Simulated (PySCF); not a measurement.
Cartesian coordinates in Å; atom numbers follow the order of the lines, from 1:
```xyz
9

Cu    0.001    0.033   -2.167
C    -0.021    0.091   -0.365
N    -0.027    0.104    0.803
C    -0.038    0.118    2.208
H    -0.575    1.007    2.571
H     0.992    0.141    2.594
H    -0.542   -0.782    2.590
O     0.002    0.019   -3.944
H     0.343   -0.801   -4.314
```

PySCF calculation with shielding tensors at B3LYP/pcSseg-1 (pcSseg-2 on Cu) (GIAO) and coordinates at the PBE0-D3(BJ)/def2-SVP level; non-relativistic, fast rotation and ring inversion assumed for equivalent nuclei, a single conformation, isolated molecule.

Chemical shifts δ = σref − σ; TMS for $^{13}$C (σref 179.24), $^{1}$H (σref 31.38); $^{15}$N (σref 263.54) against NH3; H2O for $^{17}$O (σref 334.04), all at this level.

| atoms | nucleus | count | δ (ppm) |
| --- | --- | --- | --- |
| C4 | $^{13}$C | 1 | ? |
| O8 | $^{17}$O | 1 | 1.6 |
| C2 | $^{13}$C | 1 | 148.6 |
| H5/H6/H7 | $^{1}$H | 3 | ? |
| H9 | $^{1}$H | 1 | -0.23 |
| N3 | $^{15}$N | 1 | 162.9 |

Question: Fill in the missing shifts.

Answer: 
- C4: 26.2 ppm, carbon bonded to N, 3 H
- H5/H6/H7: 3.29 ppm, hydrogen on a carbon bonded to N

OH and NH positions are those of a molecule without intermolecular hydrogen bonds; in solution they move with solvent, concentration and temperature, and exchange usually removes their couplings. Shifts are as computed, not scaled to solution data. Of 1211 compounds with measured shifts, 218 miss one by over three times the rms of a fit or turn the order of signals round; such compounds aren't used in these exercises. Experimental scales use liquid or dissolved standards, which lie at an offset from isolated NH3 (liquid NH3: subtract about 20 ppm) and H2O (liquid H2O: subtract about 36 ppm). Unscaled 15N shifts of sp2 nitrogen come out 20 to 40 ppm too high even then.

Time and hardware: the B3LYP/pcSseg-1 Cu:pcSseg-2 NMR shielding run behind this (9 atoms in its input) took 13 s of wall time on one thread of Arm Neoverse V1, with a peak memory of 0.86 GiB. The host was shared with other jobs.
